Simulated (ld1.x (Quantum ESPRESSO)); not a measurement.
## Np (Z = 93): one change to a TM potential, before and after

```
Element                 : Np
Generator               : ld1.x (Quantum ESPRESSO) 7.5
Type                    : norm-conserving Troullier–Martins (Kleinman–Bylander form)
Functional              : revPBE
Relativity              : scalar-relativistic
Frozen core             : [Rn]
Valence charge          : 7
Reference configuration : 5f4 6d1 7s2 7p0
Partial waves           : 7s (bound): rc 2.85 bohr; 6d (bound): rc 3.40 bohr; 5f (bound): rc 1.40 bohr; 7p (bound, empty): rc 4.15 bohr
Local potential         : the p channel
Core correction         : none
```

All-electron outer shells of the reference configuration (revPBE, scalar-relativistic, ld1.x):

```
shell  level (eV)  outermost node (bohr)  outermost maximum (bohr)
   6s      -49.93                   0.76                      1.32
   6p      -23.97                   0.87                      1.58
   7s       -4.25                   1.71                      3.42
   5f       -4.25                   0.43                      1.02
   6d       -2.22                   1.05                      2.35
   7p       -1.12                   2.17                      4.92
```

Change: core correction a·sin(br)/r model core inside 1.70 bohr.

Cutoffs: the cutoffs (Ry, on a coarse ladder) from which the occupation-weighted sum of valence levels, in a spherical-Bessel basis at the reference potential, stays within 10 and 1 mRy of its value at 400 Ry; they do not see the model core or the augmentation charge, which bear on the density cutoff. Errors are all-electron minus pseudo energies relative to the spin-unpolarised reference configuration.

**Question.** Predict the effect on cutoff, ghosts and configuration errors.

**Answer.** The potential gets neither clearly harder nor softer (110 Ry and 140 Ry → 110 Ry and 140 Ry); of the 6 tests that both files solve, the error grows in 4 and shrinks in 0 by more than 15 % and 0.3 meV (median size 10.7 → 34.9 meV); neither file shows a bound ghost at the reference potential, the only one tested. A model core, the more so a compact one, raises the density cutoff, which this test does not measure.

| quantity | base | changed |
| --- | --- | --- |
| cutoff, loose | 110 Ry | 110 Ry |
| cutoff, tight | 140 Ry | 140 Ry |
| bound ghosts | none | none |
| tests counted (converged, no solver errors) | 6 of 7 | 6 of 7 |
| error for 5f4 6d1 7s1 7p0, meV [ΔE 6.74 eV] | -1.6 | -15 |
| error for 5f4 6d1 7s0 7p0, meV [ΔE 18.85 eV] | +114 | -104 |
| error for 5f4 6d0 7s0 7p0, meV [ΔE 37.11 eV] | +414 | -359 |
| error for 5f4 6d1 7s1.5 7p0, meV [ΔE 2.73 eV] | -2.3 | -3.4 |
| error for 5f4 6d0 7s2 7p1, meV [ΔE 1.54 eV] | +19 | -55 |
| error for 5f4 6d1 7s1 7p1, meV [ΔE 3.25 eV] | +0.4 | -13 |
| s: phases at 4.48 bohr within 0.05 rad from the reference energy up to (Ry; the scan ends near 5) | 0.5 | 0.5 |
| p: phases at 4.48 bohr within 0.05 rad from the reference energy up to (Ry; the scan ends near 5) | 1.0 | 1.0 |
| d: phases at 4.48 bohr within 0.05 rad from the reference energy up to (Ry; the scan ends near 5) | 0.4 | 0.4 |
| f: phases at 4.48 bohr within 0.05 rad from the reference energy up to (Ry; the scan ends near 5) | n/a | n/a |

Base: Tests not counted: 5f5 6d0 7s2 7p0 (solver errors, printed error -280 eV). Changed file: Tests not counted: 5f5 6d0 7s2 7p0 (solver errors, printed error -290 eV).

The phases are scanned on a grid, which can step over a narrow ghost, so a range of agreement may be shorter than given.

Cost: of two timed runs behind this, the shorter took 2.5 s of wall time and the longer 2.8 s, on one thread (processor not recorded).
